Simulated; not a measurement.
CH4F2NSi, SMILES `[CH2][Si](N)(F)F` radical, relaxed with UKS PBE0-D4/def2-TZVP from a PBE-D4/def2-SVP geometry. The force threshold is 0.005 eV/Å; the program also tests the step.

Total charge 0; spin multiplicity 2.

Start:

```xyz
9

C    -1.323   -0.783    0.233
Si   -0.093    0.551   -0.060
N     1.505   -0.062    0.004
F    -0.496    1.302   -1.459
F    -0.173    1.756    1.041
H    -1.103   -1.666    0.857
H    -2.352   -0.729   -0.160
H     1.731   -0.945   -0.456
H     2.304    0.576    0.001
```

By how much does the energy fall, and how many steps does the optimiser take? (Estimate.)

The calculation gave: 2.39 kcal/mol, in 10 steps.

Which bonds change most? (An estimate is asked.)

The program gave: Si2–F4 from 1.638 to 1.594 Å; Si2–F5 from 1.634 to 1.591 Å; Si2–N3 from 1.713 to 1.688 Å; C1–H6 from 1.103 to 1.085 Å.

Give the relaxed structure. (Best estimate.)

The program gave:
```xyz
9

C    -1.323   -0.766    0.248
Si   -0.091    0.541   -0.063
N     1.486   -0.059   -0.054
F    -0.520    1.269   -1.414
F    -0.123    1.697    1.030
H    -1.163   -1.553    0.977
H    -2.281   -0.794   -0.260
H     1.742   -0.883   -0.570
H     2.274    0.548    0.106
```

Wall times of runs on this molecule (9 atoms): PBE0-D4/def2-SVP single point, 0.95 s; PBE0-D4/def2-TZVP relaxation, 25 s; PBE0-D4/def2-TZVP vibrational analysis, 77 s. They ran on 4 threads (processor not recorded). The program was a development build.
